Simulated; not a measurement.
Exchange energies: the exact (Fock) value of the Kohn-Sham orbitals and density-functional approximations, as 100 (|E| - |E exact|)/|E exact|, negative where the magnitude is too small. Species: Sm60+ [He]; Lu3+ [Xe] 4f14; Cn [Rn] 5f14 6d10 7s2; Ar [Ar]; Ge2+ [Ar] 3d10 4s2. All-electron calculation, non-relativistic Kohn-Sham, exchange-only B88, spin-polarised, spherical densities, point nucleus. Program: a radial shooting solver on a logarithmic mesh with Libxc functionals. Every spin shell is full or empty, so the densities are truly spherical. Functionals are evaluated on that one density, not self-consistently.

functional          Sm60+      Lu3+        Cn        Ar      Ge2+
exact (hartree)  -38.5185  -281.936  -595.205  -30.1252  -76.8223
LDA                -14.22     -3.82     -3.28     -7.60     -5.63
PBEsol              -6.32     -1.68     -1.59     -3.36     -2.43
RPBE                -0.39     0.00     -0.26     -0.03     +0.08
PW91                -1.77     +0.26     +0.01     -0.11     +0.23
PW86                -0.33     -0.12     -0.52     +0.44     +0.33
WC                  -4.02     -0.44     -0.56     -1.50     -0.82
AM05               -11.01     -3.60     -3.14     -6.71     -5.13
B86b                -1.12     +0.23     -0.05     +0.07     +0.29
EV93                +3.72     -0.25     -0.61     +0.98     +0.35
r2SCAN              +0.01     +0.01     -0.27     +0.04     +0.12
MS2                 +0.02     -0.46     -0.71     +0.04     -0.22

Run times: 5 timed runs behind this took 0.04 to 0.25 s of wall time each (median 0.13 s), on one thread (processor not recorded).
